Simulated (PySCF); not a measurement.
## Polarisability and C₆ of Fm⁷³⁺ (fermium, charge +73)

[Ar] 3d9, 2D determinant. Calculation: PySCF 2.14, in an even-tempered Gaussian basis (16 s from 24 bohr⁻², ratio 2.5; 10 p from 31 bohr⁻², ratio 2.5; 7 d from 31 bohr⁻², ratio 2.5; 4 f from 120 bohr⁻², ratio 2.7; 3 g from 190 bohr⁻², ratio 2.7); no relativity, point nucleus. Coupled (time-dependent) response in atomic units; α is the mean over directions.

```csv
method,mean α (bohr³),"α xx, yy, zz",C₆ (like pair),S(−4)
UHF,0.0005339,"0.0006220, 0.0006220, 0.0003579",2.642e-05,4.863e-07
PBE0,0.0005378,"0.0006270, 0.0006270, 0.0003593",2.648e-05,5.262e-07
```

S(−4) is the Cauchy moment in α(ω) = α(0) + S(−4) ω² + …

Spin-orbit coupling is absent.

α(iu) at UHF:

| u (hartree) | α(iu) (bohr³) |
| --- | --- |
| 0 | 0.0005339 |
| 10.0 | 0.0004953 |
| 20.0 | 0.0004379 |
| 40.0 | 0.0003764 |
| 60.0 | 0.0003467 |
| 80.0 | 0.0003242 |
| 100 | 0.0003032 |
| 150 | 0.0002528 |
| 200 | 0.0002079 |
| 300 | 0.0001407 |
| 500 | 7.149e-05 |

For an ion, C₆ is the dispersion term alone; charge-induced terms of lower order in 1/R come first.

The components differ because the open shell of this determinant is not spherical; for a pure term their mean is the scalar polarisability.

A non-relativistic calculation at this Z misses sizeable relativistic shifts. Spin-orbit coupling, absent here, splits the open shell strongly.
